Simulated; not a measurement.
Reactions of `C[N](C)[Ga]([Cl])[Cl]`.

Program: an electronic-structure code. Geometries: PBE0-D4/def2-TZVP. ΔE: electronic, gas phase. CCSD(T)/CBS is the MP2 limit (def2-TZVPP, def2-QZVPP) plus CCSD(T) − MP2 in def2-TZVPP, frozen cores. This one scheme is used for every species, atoms too. Functionals use def2-TZVPP. Open shells (•) are unrestricted, without spin–orbit coupling. Spin–orbit coupling would lower the free atoms: a little for C, Cl; clearly for Ga. def2 core potentials past Kr. For Ga, In, Se, Sn outer-core shells are correlated without core-valence functions, so the limit isn't a true one: a few kJ/mol of doubt a bond, and 10 to 20 or more in all where bonds break to atoms. Scalar relativity is left out up to krypton. Each species was taken in one conformer, which may not be the lowest.

```csv
reaction,B2PLYP (kcal/mol),r2SCAN-D4 (kcal/mol),CCSD/CBS(def2) (kcal/mol),HF/CBS(def2) (kcal/mol)
`C[N](C)[Ga]([Cl])[Cl]` + `CC(C)(C)O` → `CC(C)(C)[O][Ga]([Cl])[Cl]` + `CNC`,-2.1,-2.3,-0.9,-3.2
`C[N](C)[Ga]([Cl])[Cl]` + CH₃SH → `C[S][Ga]([Cl])[Cl]` + `CNC`,-10.1,-11.2,-9.4,-11.4
`C[N](C)[Ga]([Cl])[Cl]` + `[CH3][In]([OH])[Cl]` → `[CH3][Ga]([Cl])[Cl]` + `C[N](C)[In]([OH])[Cl]`,6.6,6.6,5.9,6.2
`C[N](C)[Ga]([Cl])[Cl]` + `[OH][SnH2][F]` → `[Cl][GaH][Cl]` + `C[N](C)[SnH]([OH])[F]`,10.2,9.9,9.5,9.7
`C[N](C)[Ga]([Cl])[Cl]` → `[CH2]` (triplet) + `C[NH][Ga]([Cl])[Cl]`,95.7,92.8,95.1,61.5
`C[N](C)[Ga]([Cl])[Cl]` → 2 C• + 2 Cl• + Ga• + 6 H• + N•,999.2,1015.7,997.9,736.3
`C[N](C)[Ga]([Cl])[Cl]` + `[F][In]([SH])[O][SiH3]` → `[SiH3][O][Ga]([Cl])[Cl]` + `C[N](C)[In]([F])[SH]`,3.0,3.4,3.6,2.5
`C[N](C)[Ga]([Cl])[Cl]` + H₂O → `C[N](C)[Ga]([OH])[Cl]` + HCl,13.8,14.5,14.9,15.6
`C[N](C)[Ga]([Cl])[Cl]` + `FC1[SiH2][Se]1` → `CC1(F)[SiH2][Se]1` + `C[NH][Ga]([Cl])[Cl]`,-10.3,-10.8,-10.8,-10.7
`C[N](C)[Ga]([Cl])[Cl]` + `[SiH3][InH2]` → `[SiH3][Ga]([Cl])[Cl]` + `C[N](C)[InH2]`,4.6,4.7,5.4,8.1
```

Problem. Give the CCSD(T)/CBS values in the same order. (An estimate is asked.)

Solution. The program gave: -1.0, -9.3, 5.9, 9.5, 98.2, 1014.3, 3.7, 14.9, -10.8, 4.7 kcal/mol.

Largest T1 diagnostic: 0.017, for `C[N](C)[InH2]`.

Wall times of runs on species here (2 to 17 atoms): PBE0-D4/def2-TZVPP single point (25 runs), 0.2 to 7 s each on 2 to 4 threads, plus one NVIDIA H100 GPU for 5 of the runs; PBE0-D4/def2-TZVP vibrational analysis (18 runs), 0.8 s to 4.4 min each on 2 to 4 threads, plus one NVIDIA H100 GPU for one of the runs. They ran on various AMD EPYC, Arm Neoverse and Intel Xeon processors (where recorded). Some hosts and some GPUs were shared, and the program was a development build.
